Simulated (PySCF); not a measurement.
H2Al2Br4O2, singlet, at a GFN2-xTB geometry (such geometries of metal compounds can be far from the true shape). Base run: DF-PBE/3-21G in PySCF.

The PySCF input:
```python
from pyscf import gto, scf, dft

mol = gto.Mole()
mol.atom = '''
    Al    1.38701009    0.11233552   -0.00946622
    Al   -1.38701009   -0.11233552    0.00946622
    O    -0.09847626    1.21491156   -0.01160430
    H    -0.17618393    2.17359896   -0.02076126
    Br    2.46872936    0.21877286    1.95431315
    Br    2.44502965    0.17919805   -1.98784913
    O     0.09847626   -1.21491156    0.01160430
    H     0.17618393   -2.17359896    0.02076126
    Br   -2.44502965   -0.17919805    1.98784913
    Br   -2.46872936   -0.21877286   -1.95431315
'''
mol.basis = '3-21g'
mol.verbose = 4
mol.build()

mf = dft.RKS(mol)
mf.xc = 'pbe'
mf = mf.density_fit(auxbasis='def2-universal-jkfit')
mf.kernel()
```

Each row names what was changed in the base input (with any setting that the change needs).

```tsv
change	ΔE vs base (eV)	<S^2>	SCF cycles	outcome
base	0.00	0.000	9	converged
charge = 1; multiplicity = 2	-	-	24	not converged
charge = 0; multiplicity = 3	-	-	50	not converged
charge = 1; multiplicity = 2; reference = restricted open-shell	-	-	50	not converged
charge = -1; multiplicity = 2	0.49	0.751	9	converged
reference = unrestricted	0.00	0.000	9	converged
charge = 1; multiplicity = 4	-	-	-	cut at the time limit
```

Open shells are given as the SCF converged; they aren't shown to be the lowest states, and a large step between rows can be another state.

All states are at the same geometry, so the differences are vertical. Another spin state of an ion may lie lower. Anions depend strongly on diffuse functions, and one that lies above the neutral species isn't bound at this level. A row whose <S^2> is well above S(S+1) is a mixture of spin states.
